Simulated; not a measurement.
Reactions of `C#C[SiH](O)F`.

Program: an electronic-structure code. Geometries: PBE0-D4/def2-TZVP. ΔE: electronic, gas phase. CCSD(T)/CBS adds triple-zeta CCSD(T) − MP2 to the extrapolated MP2 energy (def2 sets, frozen cores). This one scheme is used for every species. Functionals use def2-TZVPP. B3LYP here is the variant with VWN-RPA as its local correlation; programs differ in this. Elements past krypton have def2 core potentials. For Ga, In outer-core shells are correlated without core-valence functions, which leaves a few kJ/mol of doubt a bond. Scalar relativity is left out up to krypton. One conformer a species, not always the lowest.

| reaction | ωB97M-V (kJ/mol) | B3LYP-D4 (kJ/mol) | PBE0-D4 (kJ/mol) | CCSD(T)/CBS(def2) (kJ/mol) |
| --- | --- | --- | --- | --- |
| `C#C[SiH](O)F` + `O=CC[SiH](O)Cl` → `O[Si@H](Cl)C[Si@@H](O)F` + `C#CC=O` | 17 | 15 | 14 | 21 |
| `C#C[SiH](O)F` + `CC=N` → `C#C/N=C\C` + `O[SiH2]F` | 84 | 70 | 67 | 88 |
| `C#C[SiH](O)F` + `C=C(Cl)CF` → `C#C[SiH](F)CF` + `C=C(O)Cl` | 172 | 169 | 164 | 182 |
| `C#C[SiH](O)F` + `CO[SiH2]O[SiH3]` → `CO[SiH2]O[SiH](O)F` + `C#C[SiH3]` | -33 | -31 | -33 | -33 |
| `C#C[SiH](O)F` + `CO[SiH](Cl)Cl` → `C#C[SiH2]F` + `CO[Si](O)(Cl)Cl` | 8 | 8 | 8 | 9 |
| `C#C[SiH](O)F` + `Cl[BH][GaH2]` → `C#C[SiH](F)Cl` + `O[BH][GaH2]` | -29 | -28 | -29 | -24 |
| `C#C[SiH](O)F` + `N[SiH3]` → `C#CN[SiH3]` + `O[SiH2]F` | 92 | 84 | 82 | 99 |
| `C#C[SiH](O)F` + `O[SiH](O)S` → `O[SiH](O)S[SiH](O)F` + `C#C` | -42 | -40 | -44 | -39 |
| `C#C[SiH](O)F` + `C[O][In]([CH3])[NH2]` → `C#C[SiH](F)OC` + `[CH3][In]([NH2])[OH]` | -7 | -7 | -6 | -7 |
| `C#C[SiH](O)F` + `NBS` → `O[SiH](F)NBS` + `C#C` | -26 | -24 | -22 | -26 |

Largest T1 diagnostic: 0.016, for `C#CC=O`.

Wall times of runs on species here (4 to 14 atoms): PBE0-D4/def2-TZVPP single point (29 runs), 0.4 to 7.5 s each on 2 to 4 threads, plus one NVIDIA H100 GPU for 5 of the runs; PBE0-D4/def2-TZVP vibrational analysis (24 runs), 6 s to 4.4 min each on 2 to 4 threads, plus one NVIDIA H100 GPU for one of the runs. They ran on various AMD EPYC, Arm Neoverse and Intel Xeon processors (where recorded). Some hosts and some GPUs were shared, so the times are rough. The program was a development build.
